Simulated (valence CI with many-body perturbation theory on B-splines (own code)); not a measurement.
**E1 line list for Rn LXXXII**

Level of theory: valence CI with perturbative core correlation (CI+MBPT): three valence electrons over a frozen Dirac-Fock core [He], radial functions for each j: 11 s, 11 p, 9 d, 7 f, 5 g, 2 h, 1 i, with the one-electron correlation potential Σ1 (screened to all orders), the two-electron term Σ2, the three-electron term Σ3, Breit, model QED; selected single and double excitations, second order for the rest (own B-spline code, finite nucleus).

No measured spectrum was set against this ion. As an estimate, large intervals hold to a few tenths of a per cent, small ones and those within an open d or f shell to about a per cent.

Lines 151 to 200 of 295 in falling wavelength, among levels below 20200 eV, chosen from the strongest by gf and those to the six lowest levels. Wavelengths and rates use the calculated energies. Electric multipoles are in the length gauge, E1 and E2 with the static RPA response of the core. Weak lines are less certain than strong ones. Lines between different terms over intervals too small for the method are left out, as are lines whose strength nearly cancels. The highest levels of a list are the least certain.

Levels are named by their leading jj configuration (3d3/2^4 stands for four electrons in 3d with j = 3/2), which in mixed levels can hold well under half, so a name can repeat and another be missing. Letters in brackets count levels of one name in rising energy.

```tsv
λ vac (nm)	Upper	Lower	A (s⁻¹)	S (a.u.)
0.09315	(2s 2p1/2 3d3/2) J=5/2	(2s 2p1/2 2p3/2) J=5/2	4.63e+14	1.11e-03
0.09309	(2s 2p1/2 3d3/2) J=3/2 [a]	(2s 2p1/2 2p3/2) J=3/2 [a]	2.47e+14	3.94e-04
0.09303	(2s 2p3/2 3d3/2) J=5/2 [a]	(2s 2p3/2^2) J=5/2	2.68e+14	6.39e-04
0.09301	(2s 2p1/2 3d3/2) J=3/2 [b]	(2s 2p1/2 2p3/2) J=5/2	1.11e+14	1.77e-04
0.09298	(2s 2p3/2 3d3/2) J=3/2 [a]	(2s 2p3/2^2) J=5/2	4.68e+14	7.43e-04
0.09289	(2s^2 3d3/2) J=3/2	(2s^2 2p3/2) J=3/2	5.10e+14	8.06e-04
0.09285	(2s 2p1/2 3d3/2) J=5/2	(2s 2p1/2 2p3/2) J=3/2 [a]	3.11e+13	7.36e-05
0.09271	(2s 2p1/2 3d3/2) J=3/2 [b]	(2s 2p1/2 2p3/2) J=3/2 [a]	2.33e+14	3.66e-04
0.09268	(2s 2p1/2 3d3/2) J=1/2	(2s 2p1/2 2p3/2) J=3/2 [a]	6.54e+13	5.14e-05
0.09244	(2s 2p1/2 3d5/2) J=5/2 [a]	(2s 2p1/2 2p3/2) J=3/2 [b]	3.04e+14	7.10e-04
0.09239	(2s 2p3/2 3d5/2) J=5/2 [a]	(2s 2p3/2^2) J=3/2	3.73e+14	8.70e-04
0.09229	(2p1/2 2p3/2 3d5/2) J=3/2 [b]	(2p1/2 2p3/2^2) J=1/2	2.80e+15	4.35e-03
0.09228	(2s 2p3/2 3d5/2) J=3/2 [a]	(2s 2p3/2^2) J=3/2	1.13e+15	1.75e-03
0.09228	(2s 2p3/2 3d5/2) J=3/2 [a]	(2s 2p3/2^2) J=1/2	9.54e+14	1.48e-03
0.09225	(2p1/2 2p3/2 3d5/2) J=1/2	(2p1/2 2p3/2^2) J=1/2	3.00e+15	2.32e-03
0.09215	(2s 2p3/2 3d5/2) J=1/2	(2s 2p3/2^2) J=1/2	2.16e+15	1.67e-03
0.09212	(2p1/2^2 3d5/2) J=5/2	(2p1/2^2 2p3/2) J=3/2	2.90e+15	6.70e-03
0.09211	(2s 2p1/2 3d5/2) J=3/2	(2s 2p1/2 2p3/2) J=3/2 [b]	4.91e+14	7.57e-04
0.09211	(2s 2p1/2 3d5/2) J=5/2 [b]	(2s 2p1/2 2p3/2) J=3/2 [b]	2.29e+15	5.31e-03
0.09211	(2s 2p1/2 3d5/2) J=3/2	(2s 2p1/2 2p3/2) J=1/2	2.12e+15	3.28e-03
0.09205	(2p1/2 2p3/2 3d5/2) J=5/2 [a]	(2p1/2 2p3/2^2) J=5/2	1.01e+15	2.34e-03
0.09198	(2p1/2 2p3/2 3p3/2) J=1/2 [a]	(2s 2p3/2^2) J=1/2	6.59e+14	5.06e-04
0.09192	(2p1/2 2p3/2 3d5/2) J=5/2 [b]	(2p1/2 2p3/2^2) J=5/2	1.30e+15	2.99e-03
0.09191	(2p1/2 2p3/2 3d5/2) J=3/2 [a]	(2p1/2 2p3/2^2) J=3/2	1.93e+15	2.96e-03
0.09190	(2p1/2 2p3/2 3d5/2) J=5/2 [a]	(2p1/2 2p3/2^2) J=3/2	1.62e+15	3.72e-03
0.09187	(2p1/2 2p3/2 3d5/2) J=7/2 [b]	(2p1/2 2p3/2^2) J=5/2	4.67e+15	1.43e-02
0.09179	(2s 2p1/2 3d5/2) J=5/2 [a]	(2s 2p1/2 2p3/2) J=5/2	3.88e+13	8.90e-05
0.09179	(2p1/2 2p3/2 3d5/2) J=3/2 [b]	(2p1/2 2p3/2^2) J=5/2	3.39e+14	5.17e-04
0.09178	(2p1/2 2p3/2 3d5/2) J=5/2 [b]	(2p1/2 2p3/2^2) J=3/2	3.03e+15	6.94e-03
0.09172	(2p1/2 2p3/2 3p3/2) J=5/2 [b]	(2s 2p3/2^2) J=3/2	6.78e+14	1.55e-03
0.09157	(2s 2p3/2 3d5/2) J=3/2 [b]	(2s 2p3/2^2) J=3/2	9.00e+14	1.36e-03
0.09157	(2s 2p3/2 3d5/2) J=3/2 [b]	(2s 2p3/2^2) J=1/2	1.99e+15	3.01e-03
0.09157	(2s 2p1/2 3d5/2) J=7/2	(2s 2p1/2 2p3/2) J=5/2	2.95e+15	8.94e-03
0.09156	(2s 2p3/2 3d5/2) J=5/2 [b]	(2s 2p3/2^2) J=3/2	3.59e+15	8.17e-03
0.09155	(2p1/2^2 3p3/2) J=3/2	(2s 2p1/2 2p3/2) J=1/2	1.21e+14	1.83e-04
0.09153	(2s 2p1/2 3p3/2) J=5/2	(2s^2 2p3/2) J=3/2	5.71e+14	1.30e-03
0.09150	(2s 2p1/2 3d5/2) J=5/2 [a]	(2s 2p1/2 2p3/2) J=3/2 [a]	2.64e+15	6.00e-03
0.09148	(2s 2p1/2 3d5/2) J=3/2	(2s 2p1/2 2p3/2) J=5/2	2.38e+13	3.60e-05
0.09148	(2s 2p1/2 3d5/2) J=5/2 [b]	(2s 2p1/2 2p3/2) J=5/2	4.07e+14	9.22e-04
0.09147	(2s 2p3/2 3d5/2) J=5/2 [a]	(2s 2p3/2^2) J=5/2	2.23e+15	5.05e-03
0.09143	(2s 2p3/2 3d5/2) J=7/2 [a]	(2s 2p3/2^2) J=5/2	3.89e+15	1.17e-02
0.09136	(2s 2p3/2 3d5/2) J=3/2 [a]	(2s 2p3/2^2) J=5/2	3.42e+14	5.15e-04
0.09133	(2s^2 3d5/2) J=5/2	(2s^2 2p3/2) J=3/2	2.44e+15	5.51e-03
0.09119	(2s 2p1/2 3d5/2) J=3/2	(2s 2p1/2 2p3/2) J=3/2 [a]	1.55e+14	2.32e-04
0.09119	(2s 2p1/2 3d5/2) J=5/2 [b]	(2s 2p1/2 2p3/2) J=3/2 [a]	2.24e+14	5.03e-04
0.09105	(2p1/2 2p3/2 3p3/2) J=7/2	(2s 2p3/2^2) J=5/2	3.78e+14	1.13e-03
0.09092	(2p1/2^2 3p3/2) J=3/2	(2s 2p1/2 2p3/2) J=5/2	1.99e+12	2.96e-06
0.09079	(2s 2p3/2 3d5/2) J=7/2 [b]	(2s 2p3/2^2) J=5/2	6.78e+14	2.00e-03
0.09064	(2p1/2^2 3p3/2) J=3/2	(2s 2p1/2 2p3/2) J=3/2 [a]	1.01e+13	1.48e-05
0.08722	(2p1/2^2 3d5/2) J=5/2	(2s^2 2p3/2) J=3/2	1.13e+12	2.22e-06
```

Timing: the calculation behind this took 1.9 min on one thread of Arm Neoverse V1. The host was shared with other jobs, which can slow a run.
